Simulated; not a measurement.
Results of a calculation; reference values are marked as such.
Species: W3+. Configuration: [Xe] 4f14 5d2.5 6p0.5 (fractional occupations, a model configuration). Code: a radial shooting solver on a logarithmic mesh with Libxc functionals. Model: Dirac Kohn-Sham, LDA (Slater exchange, Perdew-Wang correlation), spin-unpolarised, spherical densities, finite nucleus; open shells fill j = l - 1/2 first; Fermi nuclear charge, rms radius 5.3658 fm.

Unscreened Slater integrals over Kohn-Sham orbitals (eV). Large and small components are both included. Empty in this configuration: 5d5/2.

| integral | value |
|---|---|
| F0(6p1/2,6p1/2) | 8.2694 |
| F0(6p1/2,5d3/2) | 9.7971 |
| G1(6p1/2,5d3/2) | 2.0729 |
| F0(6p1/2,4f7/2) | 10.914 |
| G4(6p1/2,4f7/2) | 0.35371 |
| F0(6p1/2,4f5/2) | 10.924 |
| G2(6p1/2,4f5/2) | 0.38077 |
| F0(6p1/2,5d5/2) | 9.7496 |
| G3(6p1/2,5d5/2) | 1.7533 |
| F0(5d3/2,5d3/2) | 14.376 |
| F2(5d3/2,5d3/2) | 7.5212 |
| F0(5d3/2,4f7/2) | 18.442 |
| F2(5d3/2,4f7/2) | 4.4413 |
| G3(5d3/2,4f7/2) | 1.5305 |
| G5(5d3/2,4f7/2) | 1.1894 |
| F0(5d3/2,4f5/2) | 18.472 |
| F2(5d3/2,4f5/2) | 4.3762 |
| G1(5d3/2,4f5/2) | 1.7038 |
| G3(5d3/2,4f5/2) | 1.4844 |
| F0(5d3/2,5d5/2) | 14.189 |
| F2(5d3/2,5d5/2) | 7.4222 |
| G2(5d3/2,5d5/2) | 7.4156 |
| G4(5d3/2,5d5/2) | 4.9112 |
| F0(4f7/2,4f7/2) | 41.133 |
| F2(4f7/2,4f7/2) | 19.841 |
| F4(4f7/2,4f7/2) | 12.507 |
| F6(4f7/2,4f7/2) | 9.0151 |
| F0(4f7/2,4f5/2) | 41.443 |
| F2(4f7/2,4f5/2) | 19.995 |
| F4(4f7/2,4f5/2) | 12.606 |
| G2(4f7/2,4f5/2) | 19.918 |
| G4(4f7/2,4f5/2) | 12.559 |
| G6(4f7/2,4f5/2) | 9.0537 |
| F0(4f7/2,5d5/2) | 18.012 |
| F2(4f7/2,5d5/2) | 4.2184 |
| F4(4f7/2,5d5/2) | 1.9897 |
| G1(4f7/2,5d5/2) | 1.6281 |
| G3(4f7/2,5d5/2) | 1.4219 |
| G5(4f7/2,5d5/2) | 1.1086 |
| F0(4f5/2,4f5/2) | 41.759 |
| F2(4f5/2,4f5/2) | 20.156 |
| F4(4f5/2,4f5/2) | 12.709 |
| F0(4f5/2,5d5/2) | 18.040 |
| F2(4f5/2,5d5/2) | 4.1557 |
| F4(4f5/2,5d5/2) | 1.9469 |
| G1(4f5/2,5d5/2) | 1.5606 |
| G3(4f5/2,5d5/2) | 1.3757 |
| G5(4f5/2,5d5/2) | 1.0753 |
| F0(5d5/2,5d5/2) | 14.011 |
| F2(5d5/2,5d5/2) | 7.3359 |
| F4(5d5/2,5d5/2) | 4.8581 |

Run time: the run behind this took 0.15 s on one thread (processor not recorded).
